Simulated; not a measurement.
Results of a calculation; reference values are marked as such.
All-electron atom: neutral curium in [Rn] 5f7 6d1 7s2 (the NIST ground configuration). Code: a radial shooting solver on a logarithmic mesh with Libxc functionals. Model: scalar-relativistic Kohn-Sham, PBE, spin-unpolarised, spherical densities, finite nucleus; Fermi nuclear charge, rms radius 5.8153 fm.

Unscreened Slater integrals over Kohn-Sham orbitals (cm^-1).

\begin{tabular}{lr}
integral & value \\ \hline
F0(6d,6d) & 62843 \\
F2(6d,6d) & 31144 \\
F4(6d,6d) & 20036 \\
F0(6d,7s) & 55712 \\
G2(6d,7s) & 22916 \\
F0(6d,5f) & 81799 \\
F2(6d,5f) & 23506 \\
F4(6d,5f) & 11990 \\
G1(6d,5f) & 13506 \\
G3(6d,5f) & 9758.7 \\
G5(6d,5f) & 7249.0 \\
F0(6d,6p) & 78599 \\
F2(6d,6p) & 32956 \\
G1(6d,6p) & 33595 \\
G3(6d,6p) & 20789 \\
F0(7s,7s) & 51723 \\
F0(7s,5f) & 65882 \\
G3(7s,5f) & 3591.5 \\
F0(7s,6p) & 64118 \\
G1(7s,6p) & 5949.7 \\
F0(5f,5f) & 163670 \\
F2(5f,5f) & 80325 \\
F4(5f,5f) & 52127 \\
F6(5f,5f) & 38157 \\
F0(5f,6p) & 131880 \\
F2(5f,6p) & 58551 \\
G2(5f,6p) & 39442 \\
G4(5f,6p) & 28872 \\
F0(6p,6p) & 117560 \\
F2(6p,6p) & 64090 \\
\end{tabular}

Derived for the open shells (J is the average intra-shell exchange parameter used in DFT+U). 5f: F4/F2 = 0.649, F6/F2 = 0.475, J = (286 F2 + 195 F4 + 250 F6)/6435 = 6632 cm^-1. 6d: Racah B = F2/49 - 5 F4/441 = 408.4 cm^-1, C = 35 F4/441 = 1590 cm^-1, C/B = 3.89, F4/F2 = 0.643, J = (F2 + F4)/14 = 3656 cm^-1.

The run behind this took 0.18 s (wall time) on one thread (processor not recorded).
